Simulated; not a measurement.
A set of 12 reactions (substitution), with CCSD(T)/CBS values in kJ/mol:

```csv
reaction,ΔE
`N=C(O)CCO` + HCl → `N=C(O)Cl` + `CCO`,40.9
`[CH3][AlH][C](=O)S` + `BN` → `BNC(=O)S` + `[CH3][AlH2]`,15.0
`CCB(N)S` + `[NH2][SbH][OH]` → `C[O][SbH][NH2]` + `CB(N)S`,45.7
`O[SiH2]C[SiH2]O` + HCl → `O[SiH2]CCl` + `O[SiH3]`,97.6
`C[CH2][Mg][CH2]C` + `NN` → `CCNN` + `C[CH2][MgH]`,26.5
`CC(O)(F)C=O` + CH₃OH → `COC(C)(O)F` + `C=O`,15.1
`C[O][Al]([F])[Br]` + `[SH][SnH]([Cl])[Cl]` → `C[S][SnH]([Cl])[Cl]` + `[OH][Al]([F])[Br]`,-55.5
`CC(=O)C(=N)Br` + HI → `CC(=O)I` + `N=CBr`,6.4
`CB(O)CO` + `C=C(O)S` → `C=C(O)SC` + `OBCO`,41.4
`CB/C=C/[SiH3]` + `[NH2][In]([Cl])[Cl]` → `C[NH][In]([Cl])[Cl]` + `B/C=C/[SiH3]`,90.5
`N#C[SiH2]C#N` + `CCO` → `CCOC#N` + `N#C[SiH3]`,93.6
`C[S][SnH]([Cl])[Cl]` + `CBCS` → `CBCSC` + `[SH][SnH]([Cl])[Cl]`,13.6
```

Gas-phase electronic energies from the program, PBE0-D4/def2-TZVP geometries. CCSD(T)/CBS is the MP2 limit (def2-TZVPP, def2-QZVPP) plus CCSD(T) − MP2 in def2-TZVPP, frozen cores. This one scheme is used for every species. Double bonds are as drawn, so ΔE can hold a change between cis and trans. Functionals use def2-TZVPP. B3LYP here is the variant with VWN-RPA as its local correlation; programs differ in this. def2 core potentials past Kr. For Br, I, In, Mg, Sb, Sn outer-core shells are correlated without core-valence functions, which leaves a few kJ/mol of doubt a bond. Scalar relativity is left out up to krypton. One conformer a species, not always the lowest. Close contacts that the SMILES don't draw, and that count in the energies: S···B 2.15 Å in `CBCS`.

Question: Give the mean, mean absolute and largest difference (level minus CCSD(T)/CBS, kJ/mol) for: PBE-D4, r2SCAN-D4, PBE0-D4, B3LYP-D4, ωB97X-V, r2SCAN, MP2/def2-TZVPP, SCS-MP2/def2-TZVPP, CCSD/def2-TZVPP, HF/def2-QZVPP, MP2/def2-QZVPP, HF/CBS(def2), MP2/CBS(def2), CCSD/CBS(def2). (Best estimate.)

Answer: Computed: 
```csv
level,mean,mean absolute,largest
PBE-D4,-3.7,7.1,-22.9
r2SCAN-D4,-3.6,6.5,-19.5
PBE0-D4,-2.9,5.4,-19.0
B3LYP-D4,-4.8,6.1,-15.9
ωB97X-V,-4.6,6.9,-15.5
r2SCAN,-3.8,6.5,-19.3
MP2/def2-TZVPP,-0.2,2.4,-6.7
SCS-MP2/def2-TZVPP,-2.5,3.4,-7.9
CCSD/def2-TZVPP,-0.8,4.9,8.9
HF/def2-QZVPP,-9.7,14.9,-34.1
MP2/def2-QZVPP,0.0,3.1,-5.7
HF/CBS(def2),-9.7,14.9,-34.2
MP2/CBS(def2),0.3,4.1,-8.4
CCSD/CBS(def2),-0.3,1.9,-6.6
```

The largest T1 diagnostic in the set is 0.016, for `[CH3][AlH][C](=O)S` (customary mark 0.02).

CCSD(T)/CBS is a level of theory with its own doubt, and the functionals carry their triple-zeta basis error, so these figures describe this set and don't rank the functionals.

Wall-clock times of runs on species here (2 to 15 atoms): PBE-D4/def2-TZVPP single point (44 runs), 0.25 to 6.5 s each on 2 to 4 threads, plus one NVIDIA H100 GPU for 3 of the runs; r2SCAN-D4/def2-TZVPP single point (44 runs), 0.6 to 11 s each on 2 to 4 threads, plus one NVIDIA H100 GPU for 3 of the runs; CCSD(T)/def2-QZVPP single point (11 runs), 0.95 s to 6.2 min each on 2 to 4 threads, plus one NVIDIA H100 GPU for 3 of the runs; PBE0-D4/def2-TZVP vibrational analysis (34 runs), 1.5 s to 3.9 min each on 2 to 4 threads, plus one NVIDIA H100 GPU for 2 of the runs. They ran on various AMD EPYC, Arm Neoverse and Intel Xeon processors (where recorded). Some hosts and some GPUs were shared, and the program was a development build.
